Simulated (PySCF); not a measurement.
## Db⁷²⁺: ionisation energy

Db⁷²⁺ [Ar] 3d10 4s2 4p3 [4p1/2^2 4p3/2^1, M_J = 3/2] → Db⁷³⁺ [Ar] 3d10 4s2 4p2 [4p1/2^2, M_J = 0], as a difference of total energies. Computed with PySCF 2.14 in an uncontracted even-tempered set (15 s from 15 bohr⁻², ratio 2.8; 14 p from 20 bohr⁻², ratio 2.8; 8 d from 35 bohr⁻², ratio 2.8; 4 f from 81 bohr⁻², ratio 3), with the two-component X2C-1e Hamiltonian. Correlated levels: [Ne] frozen; the 60 highest virtual spinors dropped. "Screened" scales the spin-orbit matrix elements by Boettger's factors to mimic the two-electron term; Breit and QED terms are absent.

```json
{"method": "GHF (spin-free)", "ionisation energy (eV)": "5702.6"}
{"method": "GMP2 (spin-free)", "ionisation energy (eV)": "5703.6"}
{"method": "GHF (screened spin-orbit)", "ionisation energy (eV)": "5525.6"}
{"method": "GMP2 (screened spin-orbit)", "ionisation energy (eV)": "5526.5"}
```

Breit and QED terms and the two-electron picture change are absent.

The spin-free rows relax to the high-spin LS determinant and lack the spin-orbit shift.

The labels give the starting determinants; with spin-orbit coupling the two ends relaxed to ⟨J²⟩ = 3.75, ⟨L²⟩ = 2.87, ⟨S²⟩ = 1.68 and ⟨J²⟩ = 0.00, ⟨L²⟩ = 1.53, ⟨S²⟩ = 1.53.

For comparison: 5530 ± 70 eV (theoretical estimate listed by NIST; NIST Atomic Spectra Database, ionization energies).
